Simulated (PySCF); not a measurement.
**Fractional electron number in Po (polonium, neutral)**

The 6p beta orbital of [Xe] 4f14 5d10 6s2 6p4 is emptied in steps (occupation f), with all orbitals relaxed, ending at [Xe] 4f14 5d10 6s2 6p3. Computed with PySCF 2.14 in aug-cc-pVDZ-PP with ECP60MDF, with a scalar-relativistic core potential. The exact energy is a straight line in f; departures are measured from the line between the end points of the same method.

Question: Among UHF, LDA, PBE, PBE0, r2SCAN, LC-wPBE, BHandHLYP, r2SCAN0, M06-2X, which shows the largest delocalisation error (convex curve), and which is closest to linear?

Answer: Most convex: LDA (-0.889 eV at f = 0.5); closest to linear: LC-wPBE (0.013 eV).

```tsv
f	UHF (eV)	LDA (eV)	PBE (eV)	PBE0 (eV)	r2SCAN (eV)	LC-wPBE (eV)	BHandHLYP (eV)	r2SCAN0 (eV)	M06-2X (eV)
1	0.000	0.000	0.000	0.000	0.000	0.000	0.000	0.000	0.000
0.75	0.107	-0.663	-0.637	-0.453	-0.581	0.008	-0.301	-0.417	-0.235
0.5	0.136	-0.889	-0.853	-0.604	-0.760	0.013	-0.407	-0.544	-0.338
0.25	0.098	-0.670	-0.642	-0.453	-0.551	0.011	-0.311	-0.392	-0.324
0	0.000	0.000	0.000	0.000	0.000	0.000	0.000	0.000	0.000
```

```tsv
method	E(f=0) − E(f=1) (eV)	−ε at f=1 (eV)	−ε at f=0.5 (eV)
UHF	7.237	7.835	7.213
LDA	8.588	5.082	8.569
PBE	8.275	4.901	8.262
PBE0	8.258	5.851	8.257
r2SCAN	8.225	5.098	8.302
LC-wPBE	8.271	8.313	8.280
BHandHLYP	8.300	6.719	8.273
r2SCAN0	8.246	5.994	8.310
M06-2X	8.054	6.773	7.821
```

Reference removal energy between the ground levels: 8.418 eV (measured; NIST Atomic Spectra Database, ionization energies). The calculation has no spin-orbit coupling. UHF lacks correlation.

Cost: 9 timed runs behind this took 0.12 to 5.3 s of wall time each (median 2.6 s), on one thread of Arm Neoverse V1. The hosts were shared, so the times are rough.
